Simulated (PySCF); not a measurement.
Two-component Hartree-Fock for Fr(52+) (francium, charge +52)

Start: [Ar] 3d10 4s2 4p5; 4p1/2 filled at m_j = +1/2; 4p3/2 filled at m_j = -3/2, -1/2, +1/2, +3/2. Calculated with PySCF 2.14 in an even-tempered Gaussian basis (16 s from 8 bohr⁻², ratio 2.8; 14 p from 10 bohr⁻², ratio 2.8; 8 d from 18 bohr⁻², ratio 2.8; 4 f from 47 bohr⁻², ratio 3): generalised Hartree-Fock with the X2C-1e Hamiltonian and a Gaussian nucleus; one run each with spin-orbit coupling (SO) screened by Boettger's factors, then bare. This is a chosen level, not necessarily the ground level.

```json
{"spinor shell": "1s1/2", "electrons": "2", "ε, screened SO (eV)": "-104529.0", "ε, bare SO (eV)": "-104526.0", "weight of nominal j (bare SO)": "1.000", "rms radius, bare SO (bohr)": "0.0166"}
{"spinor shell": "2s1/2", "electrons": "2", "ε, screened SO (eV)": "-21588.0", "ε, bare SO (eV)": "-21587.0", "weight of nominal j (bare SO)": "1.000", "rms radius, bare SO (bohr)": "0.0671"}
{"spinor shell": "2p1/2", "electrons": "2", "ε, screened SO (eV)": "-20864.3", "ε, bare SO (eV)": "-20928.9", "weight of nominal j (bare SO)": "1.000", "rms radius, bare SO (bohr)": "0.0563"}
{"spinor shell": "2p3/2", "electrons": "4", "ε, screened SO (eV)": "-17947.3", "ε, bare SO (eV)": "-17929.8", "weight of nominal j (bare SO)": "1.000", "rms radius, bare SO (bohr)": "0.0654"}
{"spinor shell": "3s1/2", "electrons": "2", "ε, screened SO (eV)": "-7402.8", "ε, bare SO (eV)": "-7402.5", "weight of nominal j (bare SO)": "1.000", "rms radius, bare SO (bohr)": "0.169"}
{"spinor shell": "3p1/2", "electrons": "2", "ε, screened SO (eV)": "-7083.2", "ε, bare SO (eV)": "-7098.3", "weight of nominal j (bare SO)": "1.000", "rms radius, bare SO (bohr)": "0.161"}
{"spinor shell": "3p3/2", "electrons": "4", "ε, screened SO (eV)": "-6388.5", "ε, bare SO (eV)": "-6384.3", "weight of nominal j (bare SO)": "1.000", "rms radius, bare SO (bohr)": "0.178"}
{"spinor shell": "3d3/2", "electrons": "4", "ε, screened SO (eV)": "-5893.4", "ε, bare SO (eV)": "-5905.4", "weight of nominal j (bare SO)": "1.000", "rms radius, bare SO (bohr)": "0.153"}
{"spinor shell": "3d5/2", "electrons": "6", "ε, screened SO (eV)": "-5748.5", "ε, bare SO (eV)": "-5741.2", "weight of nominal j (bare SO)": "1.000", "rms radius, bare SO (bohr)": "0.158"}
{"spinor shell": "4s1/2", "electrons": "2", "ε, screened SO (eV)": "-3472.3", "ε, bare SO (eV)": "-3472.2", "weight of nominal j (bare SO)": "1.000", "rms radius, bare SO (bohr)": "0.355"}
{"spinor shell": "4p1/2", "electrons": "1", "ε, screened SO (eV)": "-3342.2", "ε, bare SO (eV)": "-3347.1", "weight of nominal j (bare SO)": "1.000", "rms radius, bare SO (bohr)": "0.345"}
{"spinor shell": "4p3/2", "electrons": "4", "ε, screened SO (eV)": "-3109.9", "ε, bare SO (eV)": "-3108.5", "weight of nominal j (bare SO)": "1.000", "rms radius, bare SO (bohr)": "0.370"}
```

| quantity | screened SO | bare SO |
| --- | --- | --- |
| E (hartree) | -22254.79144 | -22257.85226 |
| M_J | 1/2 | 1/2 |
| ⟨J²⟩ | 0.751 | 0.751 |
| ⟨L²⟩ | 2.135 | 2.143 |
| ⟨S²⟩ | 0.883 | 0.892 |

Each row is a mean over spinors that exchange with the open shell spreads, by up to 9.142 eV (3p1/2).

Breit and QED terms are absent; they matter most for the inner s and p1/2 levels.

Densities and radii are taken from the X2C orbitals without a picture-change correction, which distorts them close to the nucleus.
